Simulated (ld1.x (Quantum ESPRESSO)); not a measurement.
## Scattering properties, PAW potential for nickel (Ni)

```
Element                 : Ni
Generator               : ld1.x (Quantum ESPRESSO) 7.5
Type                    : PAW
Functional              : PBE
Relativity              : scalar-relativistic
Frozen core             : [Ne]
Valence charge          : 18
Reference configuration : 3s2 3p6 3d8 4s2 4p0
Partial waves           : 3s (bound): rcut 1.05, rcutus 1.30 bohr; 4s (bound): rcut 1.05, rcutus 1.30 bohr; 3p (bound): rcut 1.30, rcutus 1.55 bohr; 4p (bound, empty): rcut 1.30, rcutus 1.55 bohr; 3d (bound): rcut 0.75, rcutus 1.00 bohr; 3d channel at -0.2 Ry: rcut 0.75, rcutus 1.00 bohr
Local potential         : all-electron potential smoothed inside 1.30 bohr (lloc = -1)
Core correction         : Bessel-smoothed model core inside 0.60 bohr
Augmentation charge     : PSQ, inside the norm-conserving radii
```

The phase is arctan(r·u′/u) with u = r·R(r), unwrapped; energies in Ry, scanned from -10 to 5 Ry. A pole is an energy at which the radial function vanishes at the test radius. The pseudo phase is shifted by a multiple of π to meet the all-electron one at the reference energy, and phase errors are pseudo minus all-electron; the curves can meet again beyond the range given. Levels narrower than the energy grid can be missing from the lists of poles.

| channel | radius (bohr) | reference energy (Ry) | poles, all-electron | poles, pseudo | unbroken range about the reference energy with phases within 0.05 rad | phase error 1 Ry above the reference energy (rad) |
| --- | --- | --- | --- | --- | --- | --- |
| s | 1.71 | -0.41 | -8.02 | -8.02 | the whole range | +0.001 |
| p | 1.71 | -0.09 | -5.01 | -5.01 | below 1.4 | -0.011 |
| d | 1.71 | -0.65 | -0.04 | -0.04 | the whole range | -0.000 |

The ghost test of this file was not conclusive. Its overlap operator is not positive definite in a basis up to 400 Ry (lowest eigenvalue s -0.08), so the file is unfit for use: the generalised eigenproblem breaks down once the basis is large enough, and its test numbers describe a broken file.

Phases in the p channel:

```json
{"E (Ry)": "-10.00", "all-electron": "1.367", "pseudo": "1.362"}
{"E (Ry)": "-9.76", "all-electron": "1.364", "pseudo": "1.359"}
{"E (Ry)": "-9.52", "all-electron": "1.360", "pseudo": "1.355"}
{"E (Ry)": "-9.28", "all-electron": "1.356", "pseudo": "1.351"}
{"E (Ry)": "-9.04", "all-electron": "1.352", "pseudo": "1.346"}
{"E (Ry)": "-8.80", "all-electron": "1.347", "pseudo": "1.341"}
{"E (Ry)": "-8.56", "all-electron": "1.343", "pseudo": "1.336"}
{"E (Ry)": "-8.32", "all-electron": "1.337", "pseudo": "1.331"}
{"E (Ry)": "-8.08", "all-electron": "1.331", "pseudo": "1.324"}
{"E (Ry)": "-7.84", "all-electron": "1.324", "pseudo": "1.317"}
{"E (Ry)": "-7.60", "all-electron": "1.316", "pseudo": "1.309"}
{"E (Ry)": "-7.36", "all-electron": "1.306", "pseudo": "1.299"}
{"E (Ry)": "-7.12", "all-electron": "1.295", "pseudo": "1.288"}
{"E (Ry)": "-6.88", "all-electron": "1.281", "pseudo": "1.273"}
{"E (Ry)": "-6.64", "all-electron": "1.262", "pseudo": "1.254"}
{"E (Ry)": "-6.40", "all-electron": "1.236", "pseudo": "1.227"}
{"E (Ry)": "-6.16", "all-electron": "1.194", "pseudo": "1.185"}
{"E (Ry)": "-5.92", "all-electron": "1.117", "pseudo": "1.106"}
{"E (Ry)": "-5.68", "all-electron": "0.909", "pseudo": "0.893"}
{"E (Ry)": "-5.44", "all-electron": "-0.234", "pseudo": "-0.252"}
{"E (Ry)": "-5.20", "all-electron": "-1.385", "pseudo": "-1.385"}
{"E (Ry)": "-4.96", "all-electron": "-1.595", "pseudo": "-1.597"}
{"E (Ry)": "-4.72", "all-electron": "-1.674", "pseudo": "-1.677"}
{"E (Ry)": "-4.48", "all-electron": "-1.717", "pseudo": "-1.721"}
{"E (Ry)": "-4.24", "all-electron": "-1.746", "pseudo": "-1.750"}
{"E (Ry)": "-4.00", "all-electron": "-1.768", "pseudo": "-1.772"}
{"E (Ry)": "-3.76", "all-electron": "-1.786", "pseudo": "-1.790"}
{"E (Ry)": "-3.52", "all-electron": "-1.801", "pseudo": "-1.806"}
{"E (Ry)": "-3.28", "all-electron": "-1.816", "pseudo": "-1.820"}
{"E (Ry)": "-3.04", "all-electron": "-1.830", "pseudo": "-1.834"}
{"E (Ry)": "-2.80", "all-electron": "-1.844", "pseudo": "-1.848"}
{"E (Ry)": "-2.56", "all-electron": "-1.858", "pseudo": "-1.862"}
{"E (Ry)": "-2.32", "all-electron": "-1.872", "pseudo": "-1.876"}
{"E (Ry)": "-2.08", "all-electron": "-1.887", "pseudo": "-1.891"}
{"E (Ry)": "-1.84", "all-electron": "-1.903", "pseudo": "-1.907"}
{"E (Ry)": "-1.60", "all-electron": "-1.921", "pseudo": "-1.924"}
{"E (Ry)": "-1.36", "all-electron": "-1.940", "pseudo": "-1.942"}
{"E (Ry)": "-1.12", "all-electron": "-1.961", "pseudo": "-1.963"}
{"E (Ry)": "-0.88", "all-electron": "-1.984", "pseudo": "-1.985"}
{"E (Ry)": "-0.64", "all-electron": "-2.010", "pseudo": "-2.011"}
{"E (Ry)": "-0.40", "all-electron": "-2.040", "pseudo": "-2.041"}
{"E (Ry)": "-0.16", "all-electron": "-2.075", "pseudo": "-2.075"}
{"E (Ry)": "0.08", "all-electron": "-2.115", "pseudo": "-2.115"}
{"E (Ry)": "0.32", "all-electron": "-2.162", "pseudo": "-2.163"}
{"E (Ry)": "0.56", "all-electron": "-2.219", "pseudo": "-2.222"}
{"E (Ry)": "0.80", "all-electron": "-2.287", "pseudo": "-2.295"}
{"E (Ry)": "1.04", "all-electron": "-2.371", "pseudo": "-2.387"}
{"E (Ry)": "1.28", "all-electron": "-2.475", "pseudo": "-2.507"}
{"E (Ry)": "1.52", "all-electron": "-2.605", "pseudo": "-2.663"}
{"E (Ry)": "1.76", "all-electron": "-2.764", "pseudo": "-2.865"}
{"E (Ry)": "2.00", "all-electron": "-2.954", "pseudo": "-3.114"}
{"E (Ry)": "2.24", "all-electron": "-3.168", "pseudo": "-3.390"}
{"E (Ry)": "2.48", "all-electron": "-3.390", "pseudo": "-3.659"}
{"E (Ry)": "2.72", "all-electron": "-3.599", "pseudo": "-3.888"}
{"E (Ry)": "2.96", "all-electron": "-3.781", "pseudo": "-4.070"}
{"E (Ry)": "3.20", "all-electron": "-3.932", "pseudo": "-4.210"}
{"E (Ry)": "3.44", "all-electron": "-4.054", "pseudo": "-4.318"}
{"E (Ry)": "3.68", "all-electron": "-4.153", "pseudo": "-4.404"}
{"E (Ry)": "3.92", "all-electron": "-4.232", "pseudo": "-4.473"}
{"E (Ry)": "4.16", "all-electron": "-4.297", "pseudo": "-4.530"}
{"E (Ry)": "4.40", "all-electron": "-4.351", "pseudo": "-4.578"}
{"E (Ry)": "4.64", "all-electron": "-4.396", "pseudo": "-4.620"}
{"E (Ry)": "4.88", "all-electron": "-4.434", "pseudo": "-4.657"}
```

Run time: the calculation behind this took 1.6 s of wall time on one thread (processor not recorded).
